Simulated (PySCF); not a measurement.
Geometry:
```csv
atom,x (Å),y (Å),z (Å)
C1,3.588,0.997,1.220
C2,2.914,-0.007,1.361
Ge3,1.813,-1.552,1.545
O4,0.264,-1.201,0.751
C5,0.230,-0.764,-0.589
C6,-1.139,-0.170,-0.894
C7,-2.225,-1.236,-0.818
C8,-1.468,1.015,0.018
C9,-0.465,2.158,-0.022
H10,4.189,1.881,1.102
H11,1.472,-1.813,3.012
H12,2.512,-2.741,0.862
H13,1.018,-0.009,-0.777
H14,0.424,-1.612,-1.276
H15,-1.080,0.203,-1.935
H16,-3.214,-0.815,-1.057
H17,-2.030,-2.061,-1.521
H18,-2.270,-1.661,0.196
H19,-1.557,0.638,1.051
H20,-2.467,1.391,-0.259
H21,-0.813,3.009,0.582
H22,-0.310,2.524,-1.051
H23,0.516,1.857,0.377
```

Geometry: PBE0-D3(BJ)/def2-SVP; GIAO shifts from PySCF 2.14, gas phase, non-relativistic, averaged over equivalent atoms.

At KT2/pcSseg-1 (247 basis functions, 81 s wall time on 1 thread of an Arm Neoverse V1, shared host):
| atoms | δ (ppm) |
| --- | --- |
| C1 | 94.4 |
| C2 | 76.8 |
| C5 | 68.7 |
| C6 | 42.1 |
| C8 | 27.9 |
| C7 | 20.9 |
| C9 | 14.1 |
| Ge3 | -87.1 |
| O4 | 34.0 |
| H12 | 5.36 |
| H11 | 5.22 |
| H13 | 4.44 |
| H14 | 3.57 |
| H10 | 2.53 |
| H19 | 1.72 |
| H15 | 1.20 |
| H16/H17/H18 | 1.12 |
| H21/H22/H23 | 1.07 |
| H20 | 1.07 |

Shifts are taken against calculated references (same method and geometry level): $^{13}$C (183.22 ppm), $^{1}$H (31.18 ppm) vs TMS; $^{73}$Ge (1323.40 ppm) against GeMe4; $^{17}$O (330.66 ppm) against H2O.

Estimate the result of repeating the calculation with PBE0/pcSseg-1.

Answers


```json
{"atoms": "C1", "δ at PBE0/pcSseg-1": "104.3", "change": "+9.9"}
{"atoms": "C2", "δ at PBE0/pcSseg-1": "85.8", "change": "+9.0"}
{"atoms": "C5", "δ at PBE0/pcSseg-1": "67.2", "change": "-1.5"}
{"atoms": "C6", "δ at PBE0/pcSseg-1": "39.3", "change": "-2.8"}
{"atoms": "C8", "δ at PBE0/pcSseg-1": "26.7", "change": "-1.2"}
{"atoms": "C7", "δ at PBE0/pcSseg-1": "20.8", "change": "-0.1"}
{"atoms": "C9", "δ at PBE0/pcSseg-1": "13.6", "change": "-0.5"}
{"atoms": "Ge3", "δ at PBE0/pcSseg-1": "-82.1", "change": "+5.0"}
{"atoms": "O4", "δ at PBE0/pcSseg-1": "17.6", "change": "-16.4"}
{"atoms": "H12", "δ at PBE0/pcSseg-1": "5.14", "change": "-0.22"}
{"atoms": "H11", "δ at PBE0/pcSseg-1": "5.04", "change": "-0.18"}
{"atoms": "H13", "δ at PBE0/pcSseg-1": "4.09", "change": "-0.35"}
{"atoms": "H14", "δ at PBE0/pcSseg-1": "3.37", "change": "-0.20"}
{"atoms": "H10", "δ at PBE0/pcSseg-1": "2.33", "change": "-0.20"}
{"atoms": "H19", "δ at PBE0/pcSseg-1": "1.60", "change": "-0.12"}
{"atoms": "H15", "δ at PBE0/pcSseg-1": "1.04", "change": "-0.16"}
{"atoms": "H16/H17/H18", "δ at PBE0/pcSseg-1": "1.09", "change": "-0.03"}
{"atoms": "H21/H22/H23", "δ at PBE0/pcSseg-1": "1.03", "change": "-0.04"}
{"atoms": "H20", "δ at PBE0/pcSseg-1": "1.01", "change": "-0.06"}
```

References, each an isolated molecule treated in the same way: $^{13}$C (184.41 ppm), $^{1}$H (31.27 ppm) against TMS; GeMe4 for $^{73}$Ge (1330.28 ppm); $^{17}$O (334.56 ppm) against H2O.

The largest change is at O4 (oxygen bonded to C, Ge). Cost: 247 basis functions, 74 s wall time on 1 thread of an Arm Neoverse V1, shared host. The order of the carbon signals is the same at both levels.

Relativistic effects, spin–orbit coupling among them, are left out; they matter for Ge and for the light atoms bonded to it. Experimental scales use liquid or dissolved standards, which lie at an offset from isolated H2O (liquid H2O: subtract about 36 ppm).
